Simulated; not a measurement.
One change: `C[O][Hf]1234([Cl])([N](C)C)[C@H]5[C@@H]1[C@@H]2[C@@H]3[C@H]54` becomes `C[O][Ti]1234([Cl])([N](C)C)[C@H]5[C@@H]1[C@@H]2[C@@H]3[C@H]54`.

PBE0-D4/def2-TZVP geometries, multiplicity 1. Each molecule was computed in one conformer, which needn't be the lowest.

Elements past krypton have def2 core potentials. Scalar relativity is left out up to krypton.

| property | `C[O][Hf]1234([Cl])([N](C)C)[C@H]5[C@@H]1[C@@H]2[C@@H]3[C@H]54` |
| --- | --- |
| LUMO energy (PBE/def2-TZVPP) / eV | -1.20 |
| HOMO energy (ωB97M-V/def2-TZVPP) / eV | -8.30 |
| HOMO–LUMO gap (ωB97M-V/def2-TZVPP) / eV | 9.77 |
| HOMO energy (B3LYP/def2-TZVPP) / eV | -5.93 |
| size of the dipole moment (B3LYP/def2-TZVPP) / D | 3.35 |
| size of the dipole moment (PBE/def2-TZVPP) / D | 3.28 |

Problem. What does the change do to each property? (An estimate is asked.)

Solution. Computed: 
```json
{"property": "LUMO energy (PBE/def2-TZVPP) / eV", "`C[O][Ti]1234([Cl])([N](C)C)[C@H]5[C@@H]1[C@@H]2[C@@H]3[C@H]54`": "-2.26", "shift": "-1.06"}
{"property": "HOMO energy (ωB97M-V/def2-TZVPP) / eV", "`C[O][Ti]1234([Cl])([N](C)C)[C@H]5[C@@H]1[C@@H]2[C@@H]3[C@H]54`": "-8.32", "shift": "-0.02"}
{"property": "HOMO–LUMO gap (ωB97M-V/def2-TZVPP) / eV", "`C[O][Ti]1234([Cl])([N](C)C)[C@H]5[C@@H]1[C@@H]2[C@@H]3[C@H]54`": "9.12", "shift": "-0.65"}
{"property": "HOMO energy (B3LYP/def2-TZVPP) / eV", "`C[O][Ti]1234([Cl])([N](C)C)[C@H]5[C@@H]1[C@@H]2[C@@H]3[C@H]54`": "-6.00", "shift": "-0.07"}
{"property": "size of the dipole moment (B3LYP/def2-TZVPP) / D", "`C[O][Ti]1234([Cl])([N](C)C)[C@H]5[C@@H]1[C@@H]2[C@@H]3[C@H]54`": "3.83", "shift": "0.48"}
{"property": "size of the dipole moment (PBE/def2-TZVPP) / D", "`C[O][Ti]1234([Cl])([N](C)C)[C@H]5[C@@H]1[C@@H]2[C@@H]3[C@H]54`": "3.74", "shift": "0.46"}
```

With PBE0 the HOMO falls by 0.06 eV and the LUMO falls by 0.96 eV, so the gap narrows by about 0.90 eV. PBE moves the HOMO by -0.10 eV and ωB97M-V by -0.02 eV. Dipoles are sizes alone; their direction can turn.

B3LYP here is the variant with VWN-RPA as its local correlation; programs differ in this.

Positive LUMOs are unbound, so they and the gaps depend on the basis.

Wall-clock times of runs on species here (26 atoms): PBE0-D4/def2-TZVPP single point (2 runs), 2.6 to 7 s each; B97M-V/def2-TZVPP single point (2 runs), 3.7 to 10 s each; wB97M-V/def2-TZVPP single point (2 runs), 5.5 to 11 s each; PBE0-D4/def2-TZVP relaxation (2 runs), 63 to 75 s each. They ran on one NVIDIA H100 GPU, with 11 threads of AMD EPYC 7R13. The hosts were shared, so the times are rough. The program was a development build.
